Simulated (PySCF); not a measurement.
Metal series [M(H2O)6]3+, each in one or more spin states. Isolated molecules, 0 K electronic values unless said otherwise. One relaxed conformer stands for each flexible species; it need not be the lowest. Multiplicities are imposed; where one is given, others were not computed.

The numbers are results of TPSSh-D3(BJ)/def2-TZVP // r2SCAN-D4/def2-SVP (PySCF 2.14.0), not measurements. 

```json
[
 {"species": "M = Sc, multiplicity 1", "coordination number": "6", "charge on the central atom (Mulliken) (e)": "1.59"},
 {"species": "M = Ti, multiplicity 2 ([Ti(H2O)6]3+)", "coordination number": "___", "charge on the central atom (Mulliken) (e)": "1.22"},
 {"species": "M = Rh, multiplicity 1 ([Rh(H2O)6]3+)", "coordination number": "___", "charge on the central atom (Mulliken) (e)": "0.75"},
 {"species": "M = Ir, multiplicity 1 ([Ir(H2O)6]3+)", "coordination number": "6", "charge on the central atom (Mulliken) (e)": "1.04"}
]
```

Question: Some entries are withheld; supply them.

Answer: 
- M = Ti, multiplicity 2 ([Ti(H2O)6]3+), coordination number: 6
- M = Rh, multiplicity 1 ([Rh(H2O)6]3+), coordination number: 6
